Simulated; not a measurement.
FS, charge -1, singlet, at a GFN2-xTB geometry (a state made from the parent by changing its charge) (a gas-phase anion, which may not be bound at this level); B3LYP/pcseg-1.

The input:
Input:
```yaml
crystal:
  periodic: [false, false, false]
  atoms:
    - {symbol: F, position_ang: [-0.00000000, -0.00000000, -1.11677952]}
    - {symbol: S, position_ang: [0.00000000, 0.00000000, 0.62818848]}
basis:
  gaussian:
    orbitals: pcseg-1.json
hamiltonian:
  xc: b3lyp
total_charge: -1
accuracy: high
```
The basis file holds pcseg-1 in the JSON format of the Basis Set Exchange.

What the program printed (banner, timings and long lists left out):

```
Functional definition: B3LYP
546 factors; integrals over basis functions are off by at most 3.8e-9 eV
mean field evaluation 1: about -13547.1631 eV, gradient 5.1e1 eV
mean field evaluation 2: about -13540.8920 eV, gradient 8.0e1 eV
mean field evaluation 4: about -13551.7417 eV, gradient 1.9e0 eV
mean field evaluation 8: about -13551.7518 eV, gradient 3.4e-2 eV
mean field evaluation 16: about -13551.7518 eV, gradient 1.4e-8 eV
mean field -13551.75177145 eV, -498.0176918934 hartree, gradient 1.4e-8 eV, S^2 0.000000; 0 other end points of the search recorded, 0 dependent functions left out
reference -13551.75179572 eV, -498.0176927853 hartree; 13, 13 occupied and 19, 19 virtual orbitals, 546 factors
Total energy: -13551.75179572 eV, -498.0176927853 hartree
```
